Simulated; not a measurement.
A series at Sn: from `[CH3][SnH]([CH3])[CH3]`, ligands are replaced one by one, each step taking up H₂O and setting free CH₄; n counts the steps. PBE0-D4/def2-TZVP geometries. Each molecule was computed in one conformer, which needn't be the lowest.

CBS adds triple-zeta CCSD(T) − MP2 to the MP2 limit, frozen cores; atoms without spin–orbit coupling. Elements past krypton have def2 core potentials. Outer-core shells of Sn are correlated without core-valence functions. Spin–orbit coupling is left out.

| n | molecule | atomization energy, CCSD(T)/CBS (kJ/mol) |
| --- | --- | --- |
| 0 | `[CH3][SnH]([CH3])[CH3]` | 4889.9 |
| 1 | `[CH3][SnH]([CH3])[OH]` | 4156.4 |
| 2 | `[CH3][SnH]([OH])[OH]` | ? |
| 3 | `[OH][SnH]([OH])[OH]` | 2686.9 |

**Question.** By hand: fit a straight line y = ȳ + b (n − n̄) to the 3 given rows and predict n = 2.

**Answer.** n̄ = 1.333, ȳ = 3911.07; Σ(n − n̄)(y − ȳ) = -3427.17, Σ(n − n̄)² = 4.667, so b = -734.34 kJ/mol a step. Prediction: 3911.07 + (-734.34) × (0.667) = 3421.3 kJ/mol.

**Question.** By hand: compare with the computed value, 3426.3 kJ/mol, and give the steps along the whole series.

**Answer.** The line misses by 5.0 kJ/mol (computed minus predicted). Steps: -733.5, -730.1, -739.4 kJ/mol.

The steps differ by at most 9.3 kJ/mol, 1.3 % of a mean step, so the ligands' effects nearly add and a line is close. The miss is 0.2 % of the series' range. The energies themselves are unsure by some kJ/mol a bond, though much of that is common to the series.

Wall times of runs on species here (8 to 14 atoms): PBE0-D4/def2-TZVP relaxation (4 runs), 15 to 83 s each; PBE0-D4/def2-TZVP vibrational analysis (4 runs), 69 s to 3.5 min each. They ran on 4 threads of Arm Neoverse V1 or Arm Neoverse V2 (where recorded). Some hosts were shared with other jobs. The program was a development build.
